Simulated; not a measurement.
The numbers below are computed, except where a source is named.
Kinetic energies: the exact non-interacting value of the Kohn-Sham orbitals and orbital-free approximations, as 100 (|E| - |E exact|)/|E exact|, negative where the magnitude is too small. Species: Sn3+ [Kr] 4d10 5s1; Rh4+ [Kr] 4d5; Sn2+ [Kr] 4d10 5s2; Rn [Rn]. Level of theory: non-relativistic Kohn-Sham, PBE, spin-polarised, spherical densities, point nucleus (a radial shooting solver on a logarithmic mesh with Libxc functionals). Every spin shell is full or empty, so the densities are truly spherical. Functionals are evaluated on that one density, not self-consistently.

| functional | Sn3+ | Rh4+ | Sn2+ | Rn |
|---|---|---|---|---|
| exact (hartree) | 6020.70 | 4681.93 | 6021.76 | 21865.8 |
| Thomas-Fermi | -5.29 | -5.45 | -5.29 | -4.49 |
| von Weizsacker | -58.42 | -56.89 | -58.43 | -65.46 |
| APBEK | +0.13 | +0.14 | +0.13 | +0.06 |
| revAPBEK | +0.31 | +0.33 | +0.31 | +0.19 |
| Perdew 92 | -0.66 | -0.66 | -0.66 | -0.65 |
| Thakkar | -0.56 | -0.52 | -0.56 | -0.78 |
| Pearson | -0.91 | -0.94 | -0.91 | -0.80 |
| LKT | +19.21 | +20.05 | +19.20 | +15.49 |
| PG1 | +15.10 | +15.79 | +15.09 | +12.07 |
| DePristo-Kress | -0.09 | -0.06 | -0.09 | -0.18 |
| Ernzerhof | -0.39 | -0.36 | -0.39 | -0.45 |

Run times: 4 timed runs behind this needed 0.28 to 0.42 s of wall time each, on one thread (processor not recorded).
